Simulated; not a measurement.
`CN[SiH](C)S` → `CN(C)[SiH2]S`  (isomerisation)

Computed with an electronic-structure code on PBE0-D4/def2-TZVP structures; ΔE is electronic, products minus reactants. CCSD(T)/CBS is the MP2 limit (def2-TZVPP, def2-QZVPP) plus CCSD(T) − MP2 in def2-TZVPP, frozen cores. Functionals use def2-TZVPP. One conformer a species, not always the lowest.

| level | ΔE (kJ/mol) |
| --- | --- |
| ωB97M-V | 70.9 |
| PBE | 67.1 |
| r2SCAN | 71.7 |
| SCS-MP2/def2-TZVPP | 65.3 |

What does CCSD(T)/CBS give? (Best estimate.)

Computed: +70.0 kJ/mol. The listed levels differ from it by 0.9, -2.9, 1.7, -4.7 kJ/mol.

Largest T1 diagnostic among the species: 0.011.

CCSD(T)/CBS has its own doubt, a few kJ/mol and more with outer-core shells, so smaller differences from it don't rank the levels.

Wall-clock times of runs on species here: CCSD(T)/def2-TZVPP single point (2 runs), 14 min each. They ran on 4 threads of Arm Neoverse V1 or Arm Neoverse V2. Shared hosts; development build.
